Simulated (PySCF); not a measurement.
# $^{29}$Si chemical shifts

Non-relativistic Hamiltonian, a single conformation, averaged over atoms made equivalent by symmetry, fast rotation or ring inversion, isolated molecule. GIAO PBE0/pcSseg-1 shieldings; GFN2-xTB structure; PySCF.

Shieldings were converted by a linear fit to measured shifts: $^{29}$Si (scatter 8.9 ppm rms, 25.8 ppm with the 6 outliers that the fit left out vs TMS, solution or neat liquid). A few per cent of atoms miss by over 2 rms, more outside the fitted compound classes.

Q: Give the $^{29}$Si shifts of `CC[C@H]1[SiH2]OCC(=O)[SiH2]1`, `FC(F)([SiH2][SiH2][SiH3])C(Cl)(Cl)Cl`, `C=C[Si@H]([SiH3])Cl`, `CC[Si@H]1[SiH2]OC=C1OC`, `C/C([SiH3])=C(/C)[SiH2]OC=O`, `CO[SiH2]SCCS`, `C[SiH2]C#CC(F)(Cl)Cl`.

A: 
| compound | environment | δ (ppm) |
| --- | --- | --- |
| [CH3:1][CH2:2][C@H:3]1[SiH2:4][O:5][CH2:6][C:7](=[O:8])[SiH2:9]1 | Si4: silicon bonded to C, O, 2 H, in a 6-membered ring | -20.3 |
| [CH3:1][CH2:2][C@H:3]1[SiH2:4][O:5][CH2:6][C:7](=[O:8])[SiH2:9]1 | Si9: silicon bonded to 2 C, 2 H, in a 6-membered ring | -56.3 |
| [F:1][C:2]([F:3])([SiH2:4][SiH2:5][SiH3:6])[C:7]([Cl:8])([Cl:9])[Cl:10] | Si4: silicon bonded to C, Si, 2 H | -47.3 |
| [F:1][C:2]([F:3])([SiH2:4][SiH2:5][SiH3:6])[C:7]([Cl:8])([Cl:9])[Cl:10] | Si6: silicon bonded to Si, 3 H | -98.8 |
| [F:1][C:2]([F:3])([SiH2:4][SiH2:5][SiH3:6])[C:7]([Cl:8])([Cl:9])[Cl:10] | Si5: silicon bonded to 2 Si, 2 H | -114.8 |
| [CH2:1]=[CH:2][Si@H:3]([SiH3:4])[Cl:5] | Si3: silicon bonded to C, Cl, Si, H | -16.7 |
| [CH2:1]=[CH:2][Si@H:3]([SiH3:4])[Cl:5] | Si4: silicon bonded to Si, 3 H | -97.4 |
| [CH3:1][CH2:2][Si@H:3]1[SiH2:4][O:5][CH:6]=[C:7]1[O:8][CH3:9] | Si4: silicon bonded to O, Si, 2 H, in a 5-membered ring | -21.6 |
| [CH3:1][CH2:2][Si@H:3]1[SiH2:4][O:5][CH:6]=[C:7]1[O:8][CH3:9] | Si3: silicon bonded to 2 C, Si, H, in a 5-membered ring | -41.0 |
| [CH3:1]/[C:2]([SiH3:3])=[C:4](/[CH3:5])[SiH2:6][O:7][CH:8]=[O:9] | Si6: silicon bonded to C, O, 2 H | -33.3 |
| [CH3:1]/[C:2]([SiH3:3])=[C:4](/[CH3:5])[SiH2:6][O:7][CH:8]=[O:9] | Si3: silicon bonded to C, 3 H | -74.4 |
| CO[SiH2]SCCS | silicon bonded to O, S, 2 H | -18.2 |
| C[SiH2]C#CC(F)(Cl)Cl | silicon bonded to 2 C, 2 H | -61.4 |

Q: Order these by $^{29}$Si shift, lowest first.
A. CS[SiH2]OCCS
B. C=CC[SiH2]F
C. F[C@@H]1C[C@H]1[SiH3]

A: C (-60.8 ppm, silicon bonded to C, 3 H), A (-15.7 ppm, silicon bonded to O, S, 2 H), B (-3.9 ppm, silicon bonded to C, F, 2 H).

Run times: 10 timed runs behind this (PBE0/pcSseg-1 NMR shielding; inputs of 12 to 21 atoms) took 19 s to 2.4 min of wall time each (median 44 s), on one thread of various Arm Neoverse processors. The hosts were shared, so the times are rough.
